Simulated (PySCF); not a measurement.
Telling isomers of C₉H₉N₃ apart by NMR

[PySCF 2.14.0 with density-fitted response routines: PBE0/pcSseg-1 with gauge-including orbitals; structure optimised with GFN2-xTB; one conformer; isolated molecule; non-relativistic Hamiltonian; one averaged value for each set of equivalent atoms]

δ = σ(ref) − σ, references computed at the same level: TMS for 1H (σ = 31.72 ppm), 13C (σ = 186.93 ppm). Where no couplings were computed, multiplicities follow the n + 1 count of equivalent neighbours, and m marks all less simple cases (inequivalent or close neighbours, rings, F or P nearby). Shifts are as computed. Against solution values, carbons near 30 ppm lie about +3 ppm off and those near 130 ppm about +5 ppm. Of 1211 compounds with measured shifts, 218 miss one by over three times the rms of a fit or turn the order of signals round; such compounds aren't used in these exercises.

(1) Tabulate the signals of `Cc1ccc(-n2cncn2)cc1`, `C=Cn1nnc2cccc(C)c21`, `Cc1cnn(-c2ccccc2)n1`, `Cc1ccccc1-n1cncn1` and their relative energies.

(2) What is the quickest way to tell Cc1cnn(-c2ccccc2)n1 from Cc1ccccc1-n1cncn1?

(3) What is the quickest way to tell C=Cn1nnc2cccc(C)c21 from Cc1ccccc1-n1cncn1?

(4) What is the quickest way to tell C=Cn1nnc2cccc(C)c21 from Cc1cnn(-c2ccccc2)n1?

## Answers

(1) 
```tsv
SMILES	carbon types	δC	δH	E rel. (kcal/mol)
Cc1ccc(-n2cncn2)cc1	2×C 6×CH 1×CH3	156.2, 143.0, 142.5, 139.7, 135.4, 122.4, 23.6	8.63 (m, 1H), 8.26 (d, 2H), 8.03 (m, 1H), 7.62 (d, 2H), 2.54 (s, 3H)	0.0
C=Cn1nnc2cccc(C)c21	3×C 4×CH 1×CH2 1×CH3	152.1, 137.0, 134.6, 134.1, 128.7, 125.5, 124.6, 108.4, 21.8	8.33 (d, 1H), 7.93 (m, 1H), 7.58 (m, 1H), 7.54 (m, 1H), 7.14 (m, 1H), 5.38 (m, 1H), 2.88 (s, 3H)	28.1
Cc1cnn(-c2ccccc2)n1	2×C 6×CH 1×CH3	150.3, 143.7, 139.7, 134.5, 132.3, 123.4, 13.3	8.67 (d, 2H), 7.74 (m, 2H), 7.61 (s, 1H), 7.51 (t, 1H), 2.61 (s, 3H)	8.5
Cc1ccccc1-n1cncn1	2×C 6×CH 1×CH3	156.3, 147.6, 141.1, 139.8, 137.7, 133.8, 131.9, 127.1, 24.7	8.33 (m, 1H), 8.11 (m, 1H), 7.72 (m, 1H), 7.62 (m, 1H), 7.62 (m, 1H), 7.54 (m, 1H), 2.86 (s, 3H)	1.5
```

Energies are electronic energies at PBE0/pcSseg-1 on these geometries, without zero-point or thermal terms, each for the one conformer computed, which needn't be the lowest.

(2) Count the carbon signals: 7 against 9. The first has a methyl carbon on an aromatic ring (CH3) at 13.3 ppm, the second an aromatic CH between two ring heteroatoms at 156.3 ppm. Their most deshielded carbons lie at 150.3 and 156.3 ppm.

(3) Both give the same number of carbon signals, but DEPT or the intensities differ. The first has a terminal =CH2 carbon at 108.4 ppm, the second an aromatic CH between two ring heteroatoms at 156.3 ppm. Their most deshielded carbons lie at 152.1 and 156.3 ppm.

(4) Count the carbon signals: 9 against 7. The first has a terminal =CH2 carbon at 108.4 ppm, the second a methyl carbon on an aromatic ring (CH3) at 13.3 ppm. Their most deshielded carbons lie at 152.1 and 150.3 ppm.

Timing: 4 timed runs behind this (PBE0/pcSseg-1 NMR shielding; inputs of 21 atoms) took 47 s to 2.5 min of wall time each, on one thread of Arm Neoverse N1 or Arm Neoverse V2 (where recorded). Some hosts were shared with other jobs.
